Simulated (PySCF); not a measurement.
Removal energies of No(66+) from EOM-IP-GCCSD

Reference: closed-shell No(66+), [Kr]; one electron is removed. Calculated with PySCF 2.14, two-component X2C-1e with screened spin-orbit coupling, an uncontracted even-tempered set (17 s from 5.5 bohr⁻², ratio 2.6; 16 p from 7.1 bohr⁻², ratio 2.6; 11 d from 7.1 bohr⁻², ratio 2.6; 5 f from 7.3 bohr⁻², ratio 2.8); frozen [Ar] 3d10; the 110 highest virtual spinors dropped; of the others 74 kept and the rest restored at second order. No Breit or QED terms. Binding energies in eV.

| level | Koopmans |
| --- | --- |
| 4p1/2 | 5395.6 |
| 4p3/2 | 4851.8 |

**Question.** How does correlation move these levels?

**Answer.** 4p1/2: second order 5395.2, EOM-CCSD 5395.0; 4p3/2: second order 4853.1, EOM-CCSD 4853.2.

For comparison, the ionisation energy of No(66+) is 4850 ± 40 eV (theoretical estimate listed by NIST; NIST Atomic Spectra Database, ionization energies).

The PySCF run behind this needed 2.8 s on one thread of Arm Neoverse V1. The host was shared with other jobs. Work shared with other runs, such as the integrals, isn't counted.
